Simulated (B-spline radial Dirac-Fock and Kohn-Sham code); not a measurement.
Ionisation of each subshell: Rf³³⁺

System: the Rf³³⁺ ion, configuration 1s2 2s2 2p6 3s2 3p6 3d10 4s2 4p6 4d10 4f14 5s2 5p6 5d3 (predicted ground configuration); nuclear rms radius 5.9532 fm (A = 267).

Input file task.json (cfg lists n, l and occupation; rrms is the nuclear radius in fm):

```json
{"items": [{
  "Z": 104,
  "q": 33,
  "cfg": [[1, 0, 2], [2, 0, 2], [2, 1, 6], [3, 0, 2], [3, 1, 6], [3, 2, 10], [4, 0, 2], [4, 1, 6], [4, 2, 10], [4, 3, 14], [5, 0, 2], [5, 1, 6], [5, 2, 3]],
  "A": 267,
  "rrms": 5.9532,
  "do": ["binding"]
}]}
```

Run with: `python xray_run.py task.json out`

The computed values come from an atomic code on a B-spline grid: relaxed Dirac-Fock hole states (ΔSCF) with Breit and QED corrections and a finite nucleus. Correlation and solid-state effects are left out. Energies are counted from the vacuum level.

All terms are in eV, carry their sign (relaxation lowers the binding energy) and add up to the binding energy; ⟨r⟩ is the mean radius of the orbital in the initial state.

```
subshell  −ε (Koopmans)  relaxation    Breit  self-energy  vacuum polarisation  binding energy  ⟨r⟩ (bohr)
      1s       159098.2     -101.56  -745.55      -574.86               175.08        157851.4       0.011
      2s        32254.6      -54.02   -99.72      -103.17                31.11         32028.8       0.046
   2p1/2        31262.0      -60.96  -165.28       -16.55                 5.81         31025.1       0.037
   2p3/2        24063.8      -51.80   -78.38        -9.57                -0.85         23923.2       0.049
      3s         9294.5      -25.35   -21.25       -24.22                 7.45          9231.2       0.121
   3p1/2         8837.0      -27.25   -35.19        -4.57                 1.56          8771.6       0.113
   3p3/2         7108.2      -22.57   -15.80        -2.71                -0.27          7066.9       0.134
   3d3/2         6408.2      -26.53   -14.96         1.33                -0.31          6367.7       0.115
   3d5/2         6088.9      -25.08   -10.10         0.57                -0.28          6054.0       0.121
      4s         3291.7       -7.36    -5.68        -6.83                 2.12          3273.9       0.260
   4p1/2         3075.2       -7.67    -9.31        -1.17                 0.43          3057.5       0.256
   4p3/2         2585.8       -5.72    -3.77        -0.68                -0.10          2575.6       0.294
   4d3/2         2248.0       -6.28    -3.21         0.42                -0.10          2238.8       0.286
   4d5/2         2162.1       -5.76    -1.94         0.22                -0.09          2154.5       0.297
   4f5/2         1721.8       -6.90    -0.83         0.42                -0.08          1714.4       0.276
   4f7/2         1697.3       -6.60    -0.24         0.32                -0.08          1690.8       0.281
      5s         1475.2       -1.07    -1.83        -2.14                 0.67          1470.8       0.503
   5p1/2         1373.4       -1.11    -2.84        -0.35                 0.13          1369.3       0.510
   5p3/2         1220.3       -0.78    -1.15        -0.20                -0.04          1218.2       0.569
      5d         1060.0       -0.68    -0.68         0.10                -0.03          1058.7       0.604
```

For the deepest level, K (1s), the Breit terms make up -0.472 % of the binding energy, QED -0.253 % and orbital relaxation -0.064 %.

Spin-orbit splittings: 2p 7101.8 eV, 3p 1704.7 eV, 3d 313.7 eV, 4p 481.9 eV, 4d 84.32 eV, 4f 23.64 eV, 5p 151.1 eV.

Going to the tabulated ground configuration of the next ion removes an electron from O4,5 (5d), computed at 1058.7 eV. NIST lists 1073 ± 5 eV as the ionisation energy of this species (theoretical), +14.26 eV from the computed value. Where a p, d or f shell is open in either ion the computed value averages over both j values and all terms, while the table refers to the lowest levels; that difference holds spin-orbit splitting (largest in heavy or highly charged ions), term energies where several electrons share open shells, and correlation, and it can reach 10 % or more.
